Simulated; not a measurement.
Consider the redistribution: `[ZnH][O][SiH2]Br` + `F[SiH3]` → `[F][ZnH]` + `[SiH3]O[SiH2]Br`.

Calculated with an electronic-structure code (gas phase, PBE0-D4/def2-TZVP geometries, no zero-point term in ΔE). CBS: MP2 limit from def2 TZ/QZ plus the TZ coupled-cluster correction, frozen cores. This one scheme is used for every species. Functionals use def2-TZVPP. B3LYP here is the variant with VWN-RPA as its local correlation; programs differ in this. HSE06 is defined as in plane-wave codes. For Br outer-core shells are correlated without core-valence functions, which leaves a few kJ/mol of doubt a bond. Scalar relativity is left out up to krypton. One conformer a species, not always the lowest.

`[ZnH][O][SiH2]Br`:

```xyz
7

Zn   -1.756   -0.350   -0.769
O    -0.074    0.244   -0.981
Si    1.073    0.305    0.139
Br    0.204   -0.501    2.060
H    -3.190   -0.822   -0.716
H     2.232   -0.563   -0.175
H     1.511    1.687    0.443
```

`F[SiH3]`:

```xyz
5

F    -0.646    1.204    0.753
Si    0.017   -0.031   -0.019
H     1.441   -0.121    0.380
H    -0.101    0.213   -1.476
H    -0.710   -1.264    0.363
```

`[F][ZnH]`:

Cartesian coordinates in Å:
```
F 0.154 -0.479 1.591
Zn -0.007 0.023 -0.077
H -0.147 0.456 -1.514
```

`[SiH3]O[SiH2]Br`:

Z-matrix (Å, degrees):
```
Si
O 1 1.645
H 1 1.485 2 109.9
H 1 1.483 2 110.0 3 -120.8
H 1 1.482 2 107.3 3 119.5
Si 2 1.619 1 145.5 3 56.4
Br 6 2.221 2 110.2 1 29.0
H 6 1.477 2 109.1 1 147.2
H 6 1.479 2 110.5 1 -89.0
```

| level | ΔE (kJ/mol) | difference from CCSD(T)/CBS |
| --- | --- | --- |
| LDA (SPW92) | 24.8 | -0.6 |
| revPBE-D4 | 18.5 | -6.9 |
| BLYP-D4 | 16.9 | -8.5 |
| r2SCAN-D4 | 24.4 | -1.0 |
| B97M-V | 22.1 | -3.3 |
| PBE0-D4 | 22.3 | -3.1 |
| B3LYP-D4 | 19.0 | -6.4 |
| r2SCANh-D4 | 24.7 | -0.7 |
| r2SCAN0-D4 | 25.1 | -0.3 |
| HSE06-D4 | 22.4 | -3.0 |
| BHLYP-D4 | 20.9 | -4.5 |
| CAM-B3LYP-D4 | 19.4 | -6.0 |
| ωB97X-V | 21.9 | -3.5 |
| ωB97M-V | 23.7 | -1.7 |
| B2PLYP | 24.4 | -1.0 |
| PBE-QIDH | 27.0 | 1.6 |
| PBE | 21.8 | -3.6 |
| revPBE | 20.7 | -4.7 |
| BLYP | 19.1 | -6.3 |
| r2SCAN | 25.0 | -0.4 |
| PBE0 | 23.6 | -1.8 |
| B3LYP | 21.0 | -4.4 |
| r2SCANh | 25.4 | 0.0 |
| r2SCAN0 | 25.7 | 0.3 |
| HSE06 | 23.7 | -1.7 |
| CAM-B3LYP | 20.8 | -4.6 |
| LC-ωPBE | 20.6 | -4.8 |
| RPA@PBE/def2-TZVPP | 28.8 | 3.4 |
| HF/def2-SVP | 26.5 | 1.1 |
| MP2/def2-SVP | 37.2 | 11.8 |
| CCSD/def2-SVP | 32.8 | 7.4 |
| CCSD(T)/def2-SVP | 34.6 | 9.2 |
| HF/def2-TZVPP | 22.6 | -2.8 |
| MP2/def2-TZVPP | 29.9 | 4.5 |
| SCS-MP2/def2-TZVPP | 28.6 | 3.2 |
| CCSD(T)/def2-TZVPP | 28.5 | 3.1 |
| HF/def2-QZVPP | 20.5 | -4.9 |
| SCS-MP2/def2-QZVPP | 26.1 | 0.7 |
| MP2/CBS(def2) | 26.8 | 1.4 |
| CCSD/CBS(def2) | 23.9 | -1.5 |
| CCSD(T)/CBS | 25.4 | 0 |

Largest T1 diagnostic among the species: 0.018.

From BLYP to BHLYP (50 % exact exchange), in def2-TZVPP and without D4, ΔE moves by +3.1 kJ/mol. At CCSD(T), def2-SVP lies +9.2 kJ/mol from the extrapolated value and def2-TZVPP +3.1 kJ/mol. Leaving LDA and LC-ωPBE aside and taking each functional with its dispersion term where it has one, the values spread over 10.1 kJ/mol, from BLYP-D4 to PBE-QIDH. LDA lies +3.0 kJ/mol from PBE without D4.

Wall times of runs on species here (3 to 9 atoms): HSE06-D4/def2-TZVPP single point, 0.7 s on 2 threads; CCSD(T)/def2-TZVPP single point (2 runs), 1.4 to 2 s each on 2 threads, plus one NVIDIA H100 GPU for one of the runs; MP2/def2-QZVPP single point, 2.6 s on one NVIDIA H100 GPU, with 2 threads; CCSD(T)/def2-SVP single point (2 runs), 0.25 to 6.5 s each on 2 threads; B97M-V/def2-TZVPP single point (4 runs), 2.1 to 10 s each on 2 to 4 threads; PBE0-D4/def2-TZVP vibrational analysis (4 runs), 7.5 s to 2.1 min each on 2 to 4 threads, plus one NVIDIA H100 GPU for one of the runs. They ran on AMD EPYC 7R13 or Arm Neoverse V1 (where recorded). Some hosts and some GPUs were shared, and the program was a development build.
